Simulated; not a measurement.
The gradient vanishes at this geometry of trisilane.

```xyz
11

Si     1.6592     0.9081    -0.5048
Si    -0.1120    -0.6099    -0.7631
Si    -1.5769    -0.4607     1.0644
H      2.6004     0.8305    -1.6443
H      1.1243     2.2860    -0.4191
H      2.3943     0.6064     0.7444
H      0.4249    -1.9893    -0.8583
H     -0.8470    -0.3082    -2.0157
H     -2.7048    -1.4090     0.9246
H     -2.1170     0.9147     1.1576
H     -0.8453    -0.7685     2.3142
```
Charge 0, spin multiplicity 1.

Question: A frequency calculation with frozen-core MP2/def2-TZVP, restricted follows. What does it show?

Answer: Minimum. Vibrational wavenumbers (cm⁻¹): 89, 94, 107, 319, 396, 425, 441, 472, 581, 611, 724, 733 (the lowest ones).
